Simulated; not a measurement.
Reactions of C2H5ClMg (`C[CH2][Mg][Cl]`).

Isolated molecules relaxed with PBE0-D4/def2-TZVP; ΔE leaves out vibrations. CBS: MP2 limit from def2 TZ/QZ plus the TZ coupled-cluster correction, frozen cores. This one scheme is used for every species. For Ga, Mg outer-core shells are correlated without core-valence functions, which leaves a few kJ/mol of doubt a bond. Scalar relativity is left out up to krypton. Each species was taken in one conformer, which may not be the lowest.

Task: Order these by ΔE at CCSD(T)/CBS, lowest first. (Best estimate.)
A. `C[CH2][Mg][Cl]` + `CBCN` → `CCBCN` + `[CH3][Mg][Cl]`
B. `C[CH2][Mg][Cl]` + `CC(C)CF` → `C[CH](C)[Mg][Cl]` + `CCCF`
C. `C[CH2][Mg][Cl]` + H–F → `[F][Mg][Cl]` + `CC`
D. `C[CH2][Mg][Cl]` + HCl → `[Cl][Mg][Cl]` + `CC`
E. `C[CH2][Mg][Cl]` + `NB1OC1F` → `C[CH2][Mg][NH2]` + `FC1OB1Cl`
F. `C[CH2][Mg][Cl]` + `[OH][Ga]([OH])[OH]` → `C[CH2][Mg][OH]` + `[OH][Ga]([OH])[Cl]`

Result: D (-223.6 kJ/mol), C (-200.5 kJ/mol), A (-15.1 kJ/mol), B (+16.1 kJ/mol), F (+25.3 kJ/mol), E (+179.5 kJ/mol).

Largest T1 diagnostic: 0.014, for `[OH][Ga]([OH])[OH]`.

Wall times of runs on species here (2 to 15 atoms): PBE0-D4/def2-TZVP relaxation (18 runs), 0.65 to 54 s each; PBE0-D4/def2-TZVP vibrational analysis (17 runs), 1.2 s to 3.3 min each. They ran on 2 to 4 threads of various AMD EPYC, Arm Neoverse and Intel Xeon processors (where recorded). Some hosts were shared, and the program was a development build.
